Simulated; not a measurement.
```yaml
crystal:
  periodic: [false, false, false]
  atoms:
    - {symbol: Pd, position_ang: [0.335846, 0.485881, 0.129976]}
    - {symbol: C, position_ang: [2.319306, 0.697077, -0.273038]}
    - {symbol: H, position_ang: [2.946555, 0.093071, 0.611676]}
    - {symbol: H, position_ang: [2.937474, 1.763407, -0.014466]}
    - {symbol: H, position_ang: [2.666307, 0.358585, -1.206889]}
    - {symbol: C, position_ang: [0.247903, 2.500028, 0.649681]}
    - {symbol: H, position_ang: [-0.256419, 2.899911, -0.068497]}
    - {symbol: H, position_ang: [1.340030, 2.929467, 0.697768]}
    - {symbol: H, position_ang: [-0.237263, 2.444207, 1.594562]}
    - {symbol: S, position_ang: [-1.942787, 0.132905, 0.292687]}
    - {symbol: C, position_ang: [-2.874718, 1.768934, 0.637434]}
    - {symbol: C, position_ang: [-2.177950, -0.708033, 1.872275]}
    - {symbol: H, position_ang: [-2.496287, 2.379451, 1.405977]}
    - {symbol: H, position_ang: [-4.003747, 1.501246, 0.895170]}
    - {symbol: H, position_ang: [-2.819985, 2.324077, -0.477518]}
    - {symbol: H, position_ang: [-1.684938, -0.055763, 2.732718]}
    - {symbol: H, position_ang: [-3.037857, -0.716519, 1.916735]}
    - {symbol: H, position_ang: [-1.508355, -1.622954, 1.739639]}
    - {symbol: S, position_ang: [0.432165, -1.796864, -0.542367]}
    - {symbol: C, position_ang: [2.137765, -2.592717, -0.627748]}
    - {symbol: C, position_ang: [-0.012920, -1.812740, -2.273254]}
    - {symbol: H, position_ang: [2.672478, -1.869464, -1.399306]}
    - {symbol: H, position_ang: [2.114855, -3.564864, -1.147174]}
    - {symbol: H, position_ang: [2.565306, -2.534400, 0.310924]}
    - {symbol: H, position_ang: [0.658731, -1.282541, -3.061381]}
    - {symbol: H, position_ang: [0.158964, -2.892227, -2.695839]}
    - {symbol: H, position_ang: [-0.975493, -1.383792, -2.407100]}
basis:
  gaussian: {orbitals: def2-SVPD}
total_charge: -1
magnetization: {spin_polarized: false, initial_magnetization: 1}
hamiltonian: {xc: {name: PBEsol}, dispersion: d3bj}
scf: {lower_state_search: full}
```

```sh
$ dft run in.yaml --threads 4 --pin off --events-out ev --progress --plain --max-ram 9574MiB
```

Shortened log:

```
Functional definition: PBEsol
  name "PBEsol"
  cite "Perdew et al., Phys. Rev. Lett. 100, 136406 (2008) doi:10.1103/PhysRevLett.100.136406"
  cite "Perdew, Burke & Ernzerhof, Phys. Rev. Lett. 77, 3865 (1996) doi:10.1103/PhysRevLett.77.3865"
  parent pbesol
  exchange = pbesol_x
  correlation = pbesol_c
2996 factors; their error is unknown
mean field evaluation 1: about -31533.3301 eV, gradient 1.1e2 eV
mean field evaluation 2: about -30941.0581 eV, gradient 4.6e2 eV
mean field evaluation 4: about -31536.0267 eV, gradient 1.2e2 eV
mean field evaluation 8: about -31564.1604 eV, gradient 1.2e1 eV
mean field evaluation 16: about -31564.9413 eV, gradient 6.0e-1 eV
mean field evaluation 32: about -31564.8392 eV, gradient 2.1e-4 eV
mean field evaluation 64: about -31564.8076 eV, gradient 2.0e0 eV
mean field evaluation 96: about -31564.7433 eV, gradient 5.4e-1 eV
mean field evaluation 128: about -31534.4208 eV, gradient 1.1e2 eV
mean field evaluation 160: about -31557.4737 eV, gradient 1.6e1 eV
mean field evaluation 192: about -31220.7489 eV, gradient 2.1e2 eV
mean field evaluation 224: about -31564.8392 eV, gradient 6.4e-2 eV
mean field evaluation 256: about -31564.6424 eV, gradient 8.7e0 eV
mean field evaluation 288: about -31564.8392 eV, gradient 7.4e-5 eV
mean field evaluation 320: about -31564.8391 eV, gradient 1.2e-1 eV
mean field evaluation 352: about -31564.1520 eV, gradient 1.5e1 eV
mean field evaluation 384: about -31564.8392 eV, gradient 1.3e-4 eV
mean field evaluation 416: about -31564.8389 eV, gradient 3.2e-1 eV
mean field evaluation 448: about -31558.9434 eV, gradient 4.7e1 eV
mean field evaluation 480: about -31564.8392 eV, gradient 2.3e-4 eV
mean field evaluation 512: about -31564.9415 eV, gradient 1.6e-1 eV
mean field -31564.83918573 eV, -1159.9864446592 hartree, gradient 6.3e-6 eV, S^2 0.750000; 17 other end points of the search recorded, 0 dependent functions left out
reference -31564.83928114 eV, -1159.9864481655 hartree; 53, 52 occupied and 299, 300 virtual orbitals, 2996 factors
Total energy: -31565.25281628 eV, -1160.0016453014 hartree
```

Hardware: 4 threads of Arm Neoverse V1 on a shared host. Wall time 5.4 min, peak host memory 2.7 GiB.

In the def2 sets Pd takes a core potential; there is no spin–orbit coupling.

With spin_polarized false and unpaired electrons the run is restricted open-shell.
